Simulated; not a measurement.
Reactions of C3H9BO, SMILES `CBCOC`.

Computed with an electronic-structure code on PBE0-D4/def2-TZVP structures; ΔE is electronic, products minus reactants. CCSD(T)/CBS adds triple-zeta CCSD(T) − MP2 to the extrapolated MP2 energy (def2 sets, frozen cores). This one scheme is used for every species. Open shells (•) are unrestricted, without spin–orbit coupling. For Se outer-core shells are correlated without core-valence functions, which leaves a few kJ/mol of doubt a bond. Scalar relativity is left out up to krypton. Each species was taken in one conformer, which may not be the lowest.

Question: Order these by ΔE at CCSD(T)/CBS, lowest first. (Estimate.)
A. `CBCOC` + `C[SiH](O)P` → `BCOC` + `C[Si](C)(O)P`
B. `CBCOC` → `[CH2]BC`• + `C[O]`•
C. `CBCOC` + `N[SiH](O)F` → `CBO[SiH](N)F` + dimethyl ether
D. `CBCOC` → `CBOC` + `[CH2]` (triplet)
E. `CBCOC` → `BCOC` + `[CH2]` (triplet)
F. `CBCOC` + `C=N` → `COCBC=N` + CH₄
G. `CBCOC` + `OC=[Se]` → `CBOC=[Se]` + dimethyl ether
H. `CBCOC` → `BCC(C)O`

Answer: C (-31.3 kcal/mol), G (-28.7 kcal/mol), H (-3.2 kcal/mol), F (-0.6 kcal/mol), A (+2.2 kcal/mol), D (+59.9 kcal/mol), B (+82.4 kcal/mol), E (+117.4 kcal/mol).

Largest T1 diagnostic: 0.019, for `C[O]`•.

Wall-clock times of runs on species here: PBE0-D4/def2-TZVP vibrational analysis (11 runs), 1.7 s to 3.8 min each. They ran on 2 to 4 threads of various AMD EPYC and Arm Neoverse processors (where recorded). Some shared hosts; development build.
